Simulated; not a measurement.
Results at the PBE0-D4/def2-TZVP geometry: size of the dipole moment (B3LYP/def2-TZVPP) 0.00 D; LUMO energy (PBE0/def2-TZVPP) -1.82 eV; LUMO energy (PBE/def2-TZVPP) -2.61 eV.

Each molecule was computed in one conformer, which needn't be the lowest.

**Question.** Which molecule gave them?
A. `N#[C][GaH][Cl]`
B. `O=C=[N][Ga]([F])[F]`
C. `[F][GaH][Br]`
D. `O=C=[N][Ga]([N]=C=O)[N]=C=O`

**Answer.** D. The others give `O=C=[N][Ga]([F])[F]`: 0.33, -1.93, -2.93; `N#[C][GaH][Cl]`: 3.19, -2.67, -3.46; `[F][GaH][Br]`: 2.00, -1.62, -2.40.

B3LYP here is the variant with VWN-RPA as its local correlation; programs differ in this.

Wall-clock times of runs on species here: PBE0-D4/def2-TZVP vibrational analysis (4 runs), 82 s to 3.5 min each. They ran on 2 to 4 threads of AMD EPYC 7R13 (where recorded), plus one NVIDIA H100 GPU for one of the runs. Some shared hosts and GPUs; development build.
